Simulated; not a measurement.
Program: an electronic-structure code. Geometries: PBE0-D4/def2-TZVP. ΔE: electronic, gas phase. CBS: MP2 limit from def2 TZ/QZ plus the TZ coupled-cluster correction, frozen cores. Functionals use def2-TZVPP. B3LYP here is the variant with VWN-RPA as its local correlation; programs differ in this. For Br outer-core shells are correlated without core-valence functions, which leaves a few kJ/mol of doubt a bond. Scalar relativity is left out up to krypton. One conformer a species, not always the lowest. Close contacts that the SMILES don't draw, and that count in the energies: Br···B 2.46 Å in `CBC(Cl)Br`.

Consider the formal exchange of groups at a B–C bond: `CBC(Cl)Br` + `C=CN(C)C` → `CBN(C)C` + `C=CC(Cl)Br`.

```json
{"level": "PBE-D4", "ΔE (kcal/mol)": "-25.8", "difference from CCSD(T)/CBS": "4.1"}
{"level": "r2SCAN-D4", "ΔE (kcal/mol)": "-26.2", "difference from CCSD(T)/CBS": "3.7"}
{"level": "PBE0-D4", "ΔE (kcal/mol)": "-26.8", "difference from CCSD(T)/CBS": "3.1"}
{"level": "B3LYP-D4", "ΔE (kcal/mol)": "-28.3", "difference from CCSD(T)/CBS": "1.6"}
{"level": "ωB97X-V", "ΔE (kcal/mol)": "-28.4", "difference from CCSD(T)/CBS": "1.5"}
{"level": "ωB97M-V", "ΔE (kcal/mol)": "-28.5", "difference from CCSD(T)/CBS": "1.4"}
{"level": "B2PLYP", "ΔE (kcal/mol)": "-29.3", "difference from CCSD(T)/CBS": "0.6"}
{"level": "PBE", "ΔE (kcal/mol)": "-26.2", "difference from CCSD(T)/CBS": "3.7"}
{"level": "r2SCAN", "ΔE (kcal/mol)": "-26.3", "difference from CCSD(T)/CBS": "3.6"}
{"level": "PBE0", "ΔE (kcal/mol)": "-27.1", "difference from CCSD(T)/CBS": "2.8"}
{"level": "B3LYP", "ΔE (kcal/mol)": "-29.0", "difference from CCSD(T)/CBS": "0.9"}
{"level": "HF/def2-TZVPP", "ΔE (kcal/mol)": "-31.2", "difference from CCSD(T)/CBS": "-1.3"}
{"level": "MP2/def2-TZVPP", "ΔE (kcal/mol)": "-29.4", "difference from CCSD(T)/CBS": "0.5"}
{"level": "SCS-MP2/def2-TZVPP", "ΔE (kcal/mol)": "-30.5", "difference from CCSD(T)/CBS": "-0.6"}
{"level": "CCSD/def2-TZVPP", "ΔE (kcal/mol)": "-30.4", "difference from CCSD(T)/CBS": "-0.5"}
{"level": "CCSD(T)/def2-TZVPP", "ΔE (kcal/mol)": "-29.9", "difference from CCSD(T)/CBS": "0.0"}
{"level": "HF/def2-QZVPP", "ΔE (kcal/mol)": "-31.2", "difference from CCSD(T)/CBS": "-1.3"}
{"level": "MP2/def2-QZVPP", "ΔE (kcal/mol)": "-29.4", "difference from CCSD(T)/CBS": "0.5"}
{"level": "SCS-MP2/def2-QZVPP", "ΔE (kcal/mol)": "-30.6", "difference from CCSD(T)/CBS": "-0.7"}
{"level": "HF/CBS(def2)", "ΔE (kcal/mol)": "-31.3", "difference from CCSD(T)/CBS": "-1.4"}
{"level": "MP2/CBS(def2)", "ΔE (kcal/mol)": "-29.4", "difference from CCSD(T)/CBS": "0.5"}
{"level": "CCSD/CBS(def2)", "ΔE (kcal/mol)": "-30.4", "difference from CCSD(T)/CBS": "-0.5"}
{"level": "CCSD(T)/CBS", "ΔE (kcal/mol)": "-29.9", "difference from CCSD(T)/CBS": "0"}
```

Largest T1 diagnostic among the species: 0.012.

From PBE to PBE0 (25 % exact exchange), in def2-TZVPP and without D4, ΔE moves by −0.9 kcal/mol. In def2-TZVPP, CCSD(T) changes the Hartree–Fock value by +1.3 kcal/mol (the triples alone add +0.5 kcal/mol) and MP2 changes it by +1.8 kcal/mol.

CCSD(T)/CBS has its own doubt, a few kJ/mol and more with outer-core shells, so smaller differences from it don't rank the levels.

Wall-clock times of runs on species here (9 to 15 atoms): PBE-D4/def2-TZVPP single point (4 runs), 1.6 to 5.5 s each on 2 to 4 threads; B3LYP-D4/def2-TZVPP single point (4 runs), 3.5 to 10 s each on 2 to 4 threads; wB97X-V/def2-TZVPP single point (4 runs), 4.3 to 16 s each on 2 to 4 threads; wB97M-V/def2-TZVPP single point (4 runs), 7 to 24 s each on 2 to 4 threads; PBE0-D4/def2-TZVP relaxation (4 runs), 23 to 59 s each on 2 to 4 threads, plus one NVIDIA H100 GPU for one of the runs; CCSD(T)/def2-TZVPP single point (4 runs), 10 s to 4.5 min each on 2 to 4 threads, plus one NVIDIA H100 GPU for one of the runs. The processor was Arm Neoverse V1 (where recorded). Some hosts and some GPUs were shared, and the program was a development build.
